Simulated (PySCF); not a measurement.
Input for PySCF:
```python
from pyscf import gto, scf, dft

mol = gto.Mole()
mol.atom = '''
    Si    0.01921758    1.02177692    0.66747900
    H    -0.43006669    2.36503207    0.26011259
    Si    0.00702078   -0.89416620   -0.51957417
    H     0.81894889   -0.88144975   -1.74910277
    H    -1.32097621   -1.35750819   -0.95874128
    H     0.56475699   -1.91262422    0.37706385
'''
mol.basis = '3-21g'
mol.spin = 2
mol.verbose = 4
mol.build()

mf = dft.UKS(mol)
mf.xc = 'm062x'
mf.kernel()
```

**Question.** Estimate the nuclear repulsion energy that PySCF with M062X/3-21G returns for this input.

**Answer.** 76.5306 Eh

**Question.** Estimate the <S^2> that M062X/3-21G returns for this input.

**Answer.** 2.004

**Question.** Predict the HOMO energy from M062X/3-21G.

**Answer.** -6.54 eV

**Question.** Predict the total energy from M062X/3-21G.

**Answer.** -578.1216 Eh

These values belong to the state on which the SCF converged, which isn't shown to be the lowest.
